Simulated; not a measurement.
The copernicium ion Cn3+, configuration [Rn] 5f14 6d8 7s1 (not the ground configuration).

All-electron calculation, scalar-relativistic Kohn-Sham, PBE, spin-polarised, spherical densities, finite nucleus; open shells are filled with parallel spins first (spin-orbit coupling, left out, can overturn this in heavy ions); Fermi nuclear charge, rms radius 6.07 fm (estimated from 0.836 A^(1/3) + 0.57 fm). Program: a radial shooting solver on a logarithmic mesh with Libxc functionals.

Energy parts (hartree):
part                        energy
total                  -46906.5235
kinetic                 62068.4598
electron-nucleus      -124870.1071
Hartree                 16576.6129
exchange-correlation     -681.4891

Orbitals (lengths in bohr, moments of r in powers of bohr):
orbital	occ.	eigenvalue (hartree)	<r^2>	<r>
1s up	1	-7062.580	0.0001407	0.009809
1s down	1	-7062.579	0.0001407	0.009809
2s up	1	-1438.551	0.002044	0.04119
2s down	1	-1438.547	0.002044	0.04119
2p up	3	-1081.293	0.002131	0.04156
2p down	3	-1081.289	0.002131	0.04156
3s up	1	-386.2391	0.01331	0.1076
3s down	1	-386.2373	0.01331	0.1076
3p up	3	-290.9309	0.01600	0.1173
3p down	3	-290.9292	0.01600	0.1173
3d up	5	-233.0007	0.01369	0.1083
3d down	5	-232.9980	0.01369	0.1083
4s up	1	-111.0045	0.05948	0.2295
4s down	1	-111.0012	0.05948	0.2295
4p up	3	-80.16825	0.07541	0.2577
4p down	3	-80.16522	0.07541	0.2577
4d up	5	-58.12879	0.08139	0.2662
4d down	5	-58.12524	0.08139	0.2662
4f up	7	-37.66571	0.07360	0.2527
4f down	7	-37.66229	0.07359	0.2527
5s up	1	-29.56627	0.2295	0.4531
5s down	1	-29.55910	0.2295	0.4531
5p up	3	-19.31478	0.3087	0.5246
5p down	3	-19.30828	0.3087	0.5246
5d up	5	-11.30086	0.3968	0.5920
5d down	5	-11.29412	0.3965	0.5919
5f up	7	-3.97611	0.5844	0.7091
5f down	7	-3.96465	0.5814	0.7075
6s up	1	-6.29467	0.9563	0.9268
6s down	1	-6.27110	0.9515	0.9245
6p up	3	-3.55030	1.500	1.158
6p down	3	-3.50543	1.486	1.153
6d up	5	-1.52967	2.856	1.586
6d down	3	-1.46267	2.852	1.583
7s up	1	-1.43991	5.005	2.122
7s down	0	-1.37132	5.114	2.144

The highest occupied level is 7s up at -39.182 eV. Spin moment in Bohr magnetons: 3. The electron density at the nucleus is 4.054e+07 e/bohr^3 (large components only). The spin density at the nucleus is 2416 e/bohr^3 (1s 7, 2s -6, 3s 4, 4s 5, 5s 1, 6s -97, 7s 2502).

Cost: the run behind this needed 0.36 s on one thread (processor not recorded).
